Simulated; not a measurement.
`C=CB(C)Cl` + H₂ → `C=CBCl` + CH₄ at 400 K and 1 bar (hydrogenolysis of a B–C bond).

Isolated molecules relaxed with PBE0-D4/def2-TZVP; ΔE leaves out vibrations. CBS: MP2 limit from def2 TZ/QZ plus the TZ coupled-cluster correction, frozen cores. This one scheme is used for every species. One conformer a species, not always the lowest.

```json
{"species": "`C=CB(C)Cl`", "CCSD(T)/CBS energy (Eh)": "-602.37873", "H − E (kJ/mol)": "253.1", "S (J/(mol·K))": "377.0"}
{"species": "H₂", "CCSD(T)/CBS energy (Eh)": "-1.17544", "H − E (kJ/mol)": "38.0", "S (J/(mol·K))": "139.0"}
{"species": "`C=CBCl`", "CCSD(T)/CBS energy (Eh)": "-563.09944", "H − E (kJ/mol)": "171.9", "S (J/(mol·K))": "321.6"}
{"species": "CH₄", "CCSD(T)/CBS energy (Eh)": "-40.46206", "H − E (kJ/mol)": "131.3", "S (J/(mol·K))": "197.2"}
```

H − E and S are ideal-gas, rigid-rotor, harmonic terms from PBE0-D4/def2-TZVP, for one conformer and one mirror image of each species. For small species the MP2-based limit differs from directly extrapolated CCSD(T) by up to some mEh (0.8 for H₂); such offsets cancel only in part. 1 Eh = 2625.50 kJ/mol, R = 8.31446 J/(mol·K).

Problem. By hand: ΔE, ΔH, ΔS and ΔG.

Solution. ΔE = (-563.09944) + (-40.46206) − (-602.37873) − (-1.17544) = -0.00733 Eh = -19.2 kJ/mol. Δ(H − E) = 171.9 + 131.3 − 253.1 − 38.0 = 12.1, so ΔH = -7.1 kJ/mol. ΔS = 321.6 + 197.2 − 377.0 − 139.0 = 2.8 J/(mol·K). ΔG = -7.1 − 400 × (2.8)/1000 = -8.2 kJ/mol.

Problem. By hand: the equilibrium constant, and the temperature at which ΔG would vanish if ΔH and ΔS stayed fixed.

Solution. log₁₀ K = −ΔG/(RT ln 10) = 1.1. ΔH and −TΔS have one sign here, so there is no such temperature.

The number of gas molecules stays the same, so ΔS is small and ΔH decides. A doubt of 5 kJ/mol in ΔE shifts log₁₀ K by 0.7 here. Other conformers and mirror images would add mixing entropy, several J/(mol·K) or more a flexible species. Modes under 60 cm⁻¹, often nearly free rotors, make the harmonic entropy too high. These are equilibria of isolated gas molecules and say nothing of rates. Largest T1 diagnostic: 0.012 (customary marks: 0.02 for closed shells, 0.045 for open ones).

ΔS is within the doubt of such terms, so its sign, and with it that verdict, could turn.

Wall-clock times of runs on species here (2 to 11 atoms): PBE0-D4/def2-TZVP relaxation (4 runs), 0.15 to 82 s each; PBE0-D4/def2-TZVP vibrational analysis (4 runs), 0.15 s to 2 min each. They ran on 2 to 4 threads of Arm Neoverse V2 (where recorded). Some hosts were shared, and the program was a development build.
